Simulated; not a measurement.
Reactions of `C#[C][ZnH]`.

Calculated with an electronic-structure code (gas phase, PBE0-D4/def2-TZVP geometries, no zero-point term in ΔE). CCSD(T)/CBS is the MP2 limit (def2-TZVPP, def2-QZVPP) plus CCSD(T) − MP2 in def2-TZVPP, frozen cores. This one scheme is used for every species. Functionals use def2-TZVPP. B3LYP here is the variant with VWN-RPA as its local correlation; programs differ in this. def2 core potentials past Kr. For Br, Sn outer-core shells are correlated without core-valence functions, which leaves a few kJ/mol of doubt a bond. Scalar relativity is left out up to krypton. One conformer a species, not always the lowest.

| reaction | ωB97X-V (eV) | PBE0-D4 (eV) | PBE-D4 (eV) | B3LYP-D4 (eV) | CCSD(T)/CBS(def2) (eV) |
| --- | --- | --- | --- | --- | --- |
| `C#[C][ZnH]` + `C[SiH2]O` → `C[SiH2][O][ZnH]` + acetylene | -0.26 | -0.20 | -0.21 | -0.29 | -0.31 |
| `C#[C][ZnH]` + `CC(F)OC(F)F` → `FC(F)[O][ZnH]` + `C#CC(C)F` | -0.44 | -0.48 | -0.51 | -0.53 | -0.50 |
| `C#[C][ZnH]` + NH₃ → `[NH2][ZnH]` + acetylene | 0.34 | 0.36 | 0.33 | 0.32 | 0.30 |
| `C#[C][ZnH]` + HBr → `[ZnH][Br]` + acetylene | -1.12 | -1.13 | -1.06 | -1.12 | -1.17 |
| `C#[C][ZnH]` + `[NH2][SnH2][OH]` → `C#C[O][SnH2][NH2]` + `[ZnH2]` | 1.00 | 0.91 | 0.86 | 0.92 | 1.18 |
| `C#[C][ZnH]` + `OCF` → `FC[O][ZnH]` + acetylene | -0.15 | -0.08 | -0.11 | -0.16 | -0.19 |
| `C#[C][ZnH]` + ethanol → `C#COCC` + `[ZnH2]` | 1.25 | 1.20 | 1.14 | 1.20 | 1.42 |

Largest T1 diagnostic: 0.016, for `[ZnH2]`.

Wall times of runs on species here: PBE0-D4/def2-TZVP vibrational analysis (12 runs), 3.5 s to 3.2 min each. They ran on 2 to 4 threads of various AMD EPYC and Arm Neoverse processors (where recorded), plus one NVIDIA H100 GPU for one of the runs. Some shared hosts and GPUs; development build.
